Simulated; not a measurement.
A set of 12 reactions (group exchange), with CCSD(T)/CBS values in kJ/mol:

```json
{"reaction": "`BC(C)Br` + `BS` → `CC(Br)BS` + BH₃", "ΔE": "25.4"}
{"reaction": "`CC(F)C=N` + BH₃ → `BC(C)C=N` + H–F", "ΔE": "-77.5"}
{"reaction": "`N#[C][Ge]([F])([F])[F]` + `C[SiH2]C` → `C[SiH](C)C#N` + `[F][GeH]([F])[F]`", "ΔE": "-67.4"}
{"reaction": "`[SiH3][Al]1[CH2][SiH2]1` + CH₄ → `[CH3][Al]1[CH2][SiH2]1` + SiH₄", "ΔE": "17.3"}
{"reaction": "`C=[N][SbH2]` + `CBCS` → `C[BH][SbH2]` + `C=NCS`", "ΔE": "42.7"}
{"reaction": "`B[SiH](F)Br` + `BCl` → `B[SiH](F)BCl` + HBr", "ΔE": "117.9"}
{"reaction": "`[AlH2][CH2]Cl` + `CI` → `ClCCI` + `[AlH3]`", "ΔE": "21.7"}
{"reaction": "`C=C[O][GaH2]` + `C=[CH][AlH][NH2]` → `[NH2][AlH][GaH2]` + `C=COC=C`", "ΔE": "114.9"}
{"reaction": "`OC(F)([SiH3])[SeH]` + `C=CCN` → `C=C([SeH])CN` + `OC(F)[SiH3]`", "ΔE": "-20.2"}
{"reaction": "`C[Te]/C=C/F` + `F[CH2][GeH3]` → `C[Te][GeH3]` + `F/C=C\\CF`", "ΔE": "-94.4"}
{"reaction": "`[SiH3]CC[SeH]` + `N=COCF` → `N=COC[SeH]` + `FCC[SiH3]`", "ΔE": "13.5"}
{"reaction": "`N[SiH2][SiH](O)F` + `CCCCl` → `CC[SiH](O)F` + `N[SiH2]CCl`", "ΔE": "-47.1"}
```

Computed with an electronic-structure code on PBE0-D4/def2-TZVP structures; ΔE is electronic, products minus reactants. CBS: MP2 limit from def2 TZ/QZ plus the TZ coupled-cluster correction, frozen cores. This one scheme is used for every species. Double bonds are as drawn, so ΔE can hold a change between cis and trans. Functionals use def2-TZVPP. def2 core potentials past Kr. For Br, Ga, Ge, I, Sb, Se, Te outer-core shells are correlated without core-valence functions, which leaves a few kJ/mol of doubt a bond. Scalar relativity is left out up to krypton. One conformer a species, not always the lowest. Close contacts that the SMILES don't draw, and that count in the energies: Br···B 2.28 Å in `BC(C)Br`; S···B 2.15 Å in `CBCS`; Br···B 2.66 Å in `B[SiH](F)Br`.

Give the mean, mean absolute and largest difference (level minus CCSD(T)/CBS, kJ/mol) for: PBE-D4, r2SCAN-D4, PBE0-D4, ωB97M-V, B2PLYP, PBE, r2SCAN, PBE0, HF/def2-TZVPP, MP2/def2-TZVPP, SCS-MP2/def2-TZVPP, CCSD/def2-TZVPP, CCSD(T)/def2-TZVPP, MP2/CBS(def2). (Estimate.)

Computed: 
| level | mean | mean absolute | largest |
| --- | --- | --- | --- |
| PBE-D4 | 1.6 | 7.1 | -23.7 |
| r2SCAN-D4 | 1.9 | 4.6 | 10.1 |
| PBE0-D4 | -0.4 | 5.7 | -20.4 |
| ωB97M-V | 0.2 | 4.1 | 9.8 |
| B2PLYP | 1.0 | 2.6 | 11.9 |
| PBE | 2.3 | 8.0 | -25.8 |
| r2SCAN | 2.2 | 4.9 | 11.2 |
| PBE0 | 0.2 | 6.4 | -22.1 |
| HF/def2-TZVPP | -3.1 | 9.9 | 33.7 |
| MP2/def2-TZVPP | 0.3 | 5.7 | 11.6 |
| SCS-MP2/def2-TZVPP | 0.6 | 4.6 | 9.4 |
| CCSD/def2-TZVPP | -0.4 | 3.1 | 8.1 |
| CCSD(T)/def2-TZVPP | 0.7 | 2.2 | 8.1 |
| MP2/CBS(def2) | -0.4 | 5.9 | 13.2 |

The largest T1 diagnostic in the set is 0.015, for `C=C[O][GaH2]` (customary mark 0.02).

CCSD(T)/CBS is a level of theory with its own doubt, and the functionals carry their triple-zeta basis error, so these figures describe this set and don't rank the functionals.

Wall-clock times of runs on species here (2 to 13 atoms): PBE-D4/def2-TZVPP single point (47 runs), 0.2 to 5.5 s each on 2 to 4 threads; PBE0-D4/def2-TZVPP single point (47 runs), 0.15 to 6.5 s each on 2 to 4 threads; B97M-V/def2-TZVPP single point (37 runs), 0.45 to 17 s each on 2 to 4 threads; wB97M-V/def2-TZVPP single point (47 runs), 0.55 to 23 s each on 2 to 4 threads; PBE0-D4/def2-TZVP vibrational analysis (37 runs), 1.2 s to 4.2 min each on 2 to 4 threads; CCSD(T)/def2-TZVPP single point (47 runs), 0.25 s to 9.7 min each on 2 to 4 threads, plus one NVIDIA H100 GPU for 2 of the runs. They ran on various AMD EPYC, Arm Neoverse and Intel Xeon processors (where recorded). Some hosts and some GPUs were shared, so the times are rough. The program was a development build.
